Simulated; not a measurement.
`OP[SiH2][GaH2]` + HI → `[GaH2][I]` + `OP[SiH3]`  (cleavage of the Ga–Si bond)

Calculated with an electronic-structure code (gas phase, PBE0-D4/def2-TZVP geometries, no zero-point term in ΔE). CCSD(T)/CBS adds triple-zeta CCSD(T) − MP2 to the extrapolated MP2 energy (def2 sets, frozen cores). DFT in def2-TZVPP. def2 core potentials past Kr. For Ga, I outer-core shells are correlated without core-valence functions, which leaves a few kJ/mol of doubt a bond. Scalar relativity is left out up to krypton. One conformer a species, not always the lowest. Close contacts that the SMILES don't draw, and that count in the energies: Ga···O 2.19 Å in `OP[SiH2][GaH2]`.

```json
{"level": "PBE-D4", "ΔE (eV)": "-0.80"}
{"level": "r2SCAN-D4", "ΔE (eV)": "-0.88"}
{"level": "BHLYP-D4", "ΔE (eV)": "-1.00"}
{"level": "ωB97X-V", "ΔE (eV)": "-0.91"}
{"level": "r2SCAN0", "ΔE (eV)": "-0.95"}
{"level": "BHLYP", "ΔE (eV)": "-1.09"}
{"level": "SCS-MP2/def2-QZVPP", "ΔE (eV)": "-1.02"}
{"level": "MP2/CBS(def2)", "ΔE (eV)": "-1.00"}
```

**Question.** What does CCSD(T)/CBS give? (An estimate is asked.)

**Answer.** Computed: -0.90 eV. The listed levels differ from it by 0.10, 0.02, -0.10, -0.01, -0.05, -0.19, -0.12, -0.10 eV.

**Question.** What do rigid-rotor, harmonic-oscillator terms from PBE0-D4/def2-TZVP frequencies (298.15 K, 1 bar) make of the CCSD(T)/CBS value? (Best estimate.)

**Answer.** The program gave: ΔZPE = +0.04 eV, ΔH = -0.88 eV, ΔS = 30 J/(mol·K), ΔG = -0.97 eV.

Largest T1 diagnostic among the species: 0.014.

In def2-TZVPP, CCSD(T) changes the Hartree–Fock value by +0.49 eV (the triples alone add +0.05 eV) and MP2 changes it by +0.39 eV. The D4 term adds +0.11 eV with B3LYP and +0.06 eV with PBE0; it sums over pairs of atoms, weighted by their polarisabilities, and B3LYP, whose exchange is more repulsive, gets the larger term. From r2SCAN to r2SCAN0 (25 % exact exchange), in def2-TZVPP and without D4, ΔE moves by −0.04 eV.

B3LYP here is the variant with VWN-RPA as its local correlation; programs differ in this.

CCSD(T)/CBS has its own doubt, a few kJ/mol and more with outer-core shells, so smaller differences from it don't rank the levels.

Wall times of runs on species here (2 to 10 atoms): PBE0-D4/def2-TZVPP single point (4 runs), 0.35 to 5.5 s each on 2 threads; PBE-D4/def2-TZVPP single point (4 runs), 0.4 to 3.7 s each on 2 threads; CCSD(T)/def2-QZVPP single point, 2.6 s on 2 threads; wB97X-V/def2-TZVPP single point (4 runs), 0.9 to 12 s each on 2 threads; CCSD(T)/def2-TZVPP single point (4 runs), 0.8 to 21 s each on 2 threads, plus one NVIDIA H100 GPU for one of the runs; PBE0-D4/def2-TZVP vibrational analysis (4 runs), 3.6 to 71 s each on 2 threads, plus one NVIDIA H100 GPU for one of the runs. They ran on AMD EPYC 7R13 or Intel Xeon at 2.6 GHz (where recorded). Some hosts and some GPUs were shared, and the program was a development build.
